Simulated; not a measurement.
Question: All-electron atom: At in [Xe] 4f14 5d10 6s1 6p5 6d1 (not the ground configuration). Calculated with a radial shooting solver on a logarithmic mesh with Libxc functionals: scalar-relativistic Kohn-Sham, PBE, spin-unpolarised, spherical densities, finite nucleus; Fermi nuclear charge, rms radius 5.5391 fm. Some entries of the table are withheld. Estimate them.

orbital  occ.  eigenvalue (Ry)  <r> (bohr)  r(max) (bohr)
1s          2        -7045.841     0.01529       0.009303
2s          2        -1277.852     0.06431        0.05433
2p          6              (1)     0.05883        0.04555
3s          2        -312.1466      0.1659         0.1533
3p          6        -258.0716         (2)         0.1542
3d         10        -205.3142         (3)         0.1257
4s          2        -73.87183      0.3633         0.3435
4p          6        -56.15353      0.3884         0.3636
4d         10        -36.38660      0.4064         0.3684
4f         14        -14.76268      0.4177         0.3275
5s          2        -14.15779      0.7887         0.7362
5p          6         -9.04741      0.8944         0.8196
5d         10         -3.36043       1.117         0.9639
6s          1         -1.79066       1.910          1.697
6p          5         -0.79363       2.466            (4)
7s          0         -0.17198       5.827          4.808
7p          0         -0.06726       9.040          7.795
6d          1         -0.04605         (5)          4.536

Answer: 
(1) 2p eigenvalue (Ry): -1087.361
(2) 3p <r> (bohr): 0.1685
(3) 3d <r> (bohr): 0.1528
(4) 6p r(max) (bohr): 2.109
(5) 6d <r> (bohr): 7.225

The calculation behind this took 0.21 s (wall time) on one thread (processor not recorded).
